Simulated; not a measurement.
The cluster BC5, relaxed as a doublet with UKS PBE-D4/def2-SVP, starting from the GFN1-xTB geometry. Force threshold 0.02 eV/Å.

The relaxation made no stability test and no search for a lower SCF solution. Another isomer (doublet) lies 2.64 eV lower at PBE0-D4/def2-TZVP; other spin states weren't run for this one.

Start:

```xyz
6

B     0.4916    1.5148   -1.8117
C    -0.8217   -1.0127    0.6575
C     1.4611    0.3876    0.4526
C     0.5573    0.9334   -0.4619
C     0.1833   -0.1702    0.3624
C    -1.8716   -1.6529    0.8010
```

Task: Estimate the energy that the relaxation releases and the steps that it takes.

Result: 7.1 kcal/mol, in 7 steps; 3.7 s on 4 threads of Intel Xeon Platinum 8488C on a shared host. No frequencies were taken in this run, so the end may be a saddle point.

Task: Does the start keep its bonding?

Result: By distances, no bond broke or formed. The bond that changes most is C2–C6, from 1.24 to 1.30 Å (atoms count from 1).

Task: Predict the relaxed structure.

Result: 
```xyz
6

B     0.431    1.611   -1.822
C    -0.880   -0.956    0.608
C     1.458    0.422    0.544
C     0.719    0.823   -0.553
C     0.160   -0.168    0.346
C    -1.888   -1.732    0.877
```
Bond lengths: 5 × C–C 1.30 to 1.45 Å; 1 × B–C 1.52 Å.
